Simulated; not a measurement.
Starting geometry of a relaxation: ZnH2 (intended: bonds Zn1–H2, Zn1–H3), every atom displaced at random, sigma 0.40 A.

```xyz
3

Zn    -0.0727    -0.0614    -0.1168
H      0.0094    -1.5948    -0.2800
H      0.0633     1.6562     0.3969
```
Charge 0, spin multiplicity 3.

Method: PBE0-D3(BJ)/def2-TZVP, unrestricted.

After 13 energy evaluations the energy has fallen by 199.5 kJ/mol and the intended bonds are there. The end point (C2v): minimum.

Final geometry:
```xyz
3

Zn    -0.5576    -0.0053    -0.8103
H      0.3561    -0.8648     0.3577
H      0.2014     0.8701     0.4527
```

At the end point <S²> = 2.01. The multiplicity was held at 3; other spin states were not compared, and one may lie lower. Bonds are judged by distance (1.2 times the sum of covalent radii, 1.32 for bridging hydrogen, 1.5 where pieces are held stiffly; atoms across a flat four-ring of two O, N, S or halogen bridges, and doubly bridged s-block atoms, are not joined).
